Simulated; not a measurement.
Program: an electronic-structure code. Geometries: PBE0-D4/def2-TZVP. ΔE: electronic, gas phase. CBS: MP2 limit from def2 TZ/QZ plus the TZ coupled-cluster correction, frozen cores. Functionals use def2-TZVPP. def2 core potentials past Kr. For Ge, In outer-core shells are correlated without core-valence functions, which leaves a few kJ/mol of doubt a bond. Scalar relativity is left out up to krypton.

Consider the redistribution: `[GeH3][C]#[C][GeH3]` + `[F][InH][Cl]` → `[Cl][InH][GeH3]` + `FC#[C][GeH3]`.

`[GeH3][C]#[C][GeH3]`:

Cartesian coordinates in Å:
```
Ge 1.896 -1.050 1.258
C 0.458 -0.254 0.305
C -0.459 0.254 -0.303
Ge -1.896 1.049 -1.258
H 1.781 -0.663 2.737
H 1.809 -2.572 1.100
H 3.218 -0.532 0.677
H -2.503 2.164 -0.396
H -2.949 -0.026 -1.550
H -1.355 1.630 -2.569
```

`[F][InH][Cl]`:

Z-matrix (Å, degrees):
```
In
F 1 1.939
Cl 1 2.305 2 109.3
H 1 1.688 2 121.8 3 -180.0
```

`[Cl][InH][GeH3]`:

Z-matrix (Å, degrees):
```
Ge
In 1 2.590
H 1 1.538 2 112.0
H 1 1.537 2 109.3 3 120.6
H 1 1.537 2 109.3 3 -120.6
Cl 2 2.353 1 111.2 3 179.8
H 2 1.715 1 137.2 3 -0.2
```

`FC#[C][GeH3]`:

```xyz
7

F     1.947    2.579   -0.232
C     1.184    1.568   -0.141
C     0.462    0.612   -0.055
Ge   -0.676   -0.896    0.080
H    -2.103   -0.469   -0.283
H    -0.182   -1.974   -0.891
H    -0.630   -1.420    1.521
```

```tsv
level	ΔE (kJ/mol)
revPBE-D4	137.3
PBE0-D4	132.0
PBE	128.8
r2SCAN	145.1
PBE0	131.4
CCSD/def2-SVP	141.0
CCSD(T)/def2-SVP	140.6
MP2/def2-TZVPP	166.6
```

What does CCSD(T)/CBS give? (Estimate.)

The calculation gave: +161.5 kJ/mol. The listed levels differ from it by -24.2, -29.5, -32.7, -16.4, -30.1, -20.5, -20.9, 5.1 kJ/mol.

Largest T1 diagnostic among the species: 0.015.

Leaving LDA and LC-ωPBE aside and taking each functional with its dispersion term where it has one, the values, not all of them listed here, spread over 25.7 kJ/mol, from PBE-D4 to B2PLYP. LDA lies −18.9 kJ/mol from PBE without D4. From BLYP to BHLYP (50 % exact exchange), in def2-TZVPP and without D4, ΔE moves by +7.1 kJ/mol.

CCSD(T)/CBS has its own doubt, a few kJ/mol and more with outer-core shells, so smaller differences from it don't rank the levels.

Wall times of runs on species here (4 to 10 atoms): revPBE-D4/def2-TZVPP single point (4 runs), 0.7 to 2.6 s each; PBE0-D4/def2-TZVPP single point (4 runs), 1 to 4.2 s each; PBE0-D4/def2-TZVP relaxation (4 runs), 4.7 to 93 s each; PBE0-D4/def2-TZVP vibrational analysis (4 runs), 14 s to 2.5 min each. They ran on 2 to 4 threads of various AMD EPYC, Arm Neoverse and Intel Xeon processors (where recorded). Some hosts were shared with other jobs. The program was a development build.
